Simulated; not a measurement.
Input (PBE0/def2-SVP):

Input:
```yaml
crystal:
  periodic: [false, false, false]
  atoms:
    - {symbol: C, position_ang: [-2.42956915, 0.23161949, -0.22362836]}
    - {symbol: C, position_ang: [-1.02485410, 0.41971847, 0.35357583]}
    - {symbol: C, position_ang: [-0.01323258, -0.33430258, -0.50003007]}
    - {symbol: S, position_ang: [1.66925762, -0.19644793, 0.26799349]}
    - {symbol: H, position_ang: [-2.72075701, -0.81937018, -0.22368972]}
    - {symbol: H, position_ang: [-3.15000360, 0.77896397, 0.38257465]}
    - {symbol: H, position_ang: [-2.49480775, 0.60946303, -1.24472208]}
    - {symbol: H, position_ang: [-0.77171117, 1.48264684, 0.37504922]}
    - {symbol: H, position_ang: [-0.99174765, 0.05270141, 1.38202476]}
    - {symbol: H, position_ang: [0.06069889, 0.03953640, -1.51904958]}
    - {symbol: H, position_ang: [-0.19531939, -1.40974798, -0.51169328]}
    - {symbol: H, position_ang: [1.90783705, 1.11569498, 0.04633173]}
    - {symbol: H, position_ang: [2.45362390, -0.60893391, -0.75422594]}
basis:
  gaussian:
    orbitals: def2-SVP
hamiltonian:
  xc: {name: PBE0}
total_charge: 1
```

End of the output:

```
WARN dft: RAYON_NUM_THREADS=4 ignored (pool sized by the plan → 4); use --threads N
Functional definition: PBE0
integrals: 0.05 GiB planned
1204 factors; their error is unknown
mean field: 0.38 GiB planned
mean field evaluation 1: about -14059.3059 eV, gradient 7.0e1 eV
mean field evaluation 2: about -14038.4627 eV, gradient 1.1e2 eV
mean field evaluation 4: about -14071.9813 eV, gradient 5.4e0 eV
mean field evaluation 8: about -14072.0520 eV, gradient 7.2e-2 eV
mean field evaluation 16: about -14072.0903 eV, gradient 8.2e-5 eV
mean field -14072.09030354 eV, -517.1397802498 hartree, gradient 8.2e-5 eV, S^2 0.000000; 0 other end points of the search recorded, 0 dependent functions left out
reference -14072.09033030 eV, -517.1397812331 hartree; 21, 21 occupied and 84, 84 virtual orbitals, 1204 factors
Total energy: -14072.09033030 eV, -517.1397812331 hartree
```
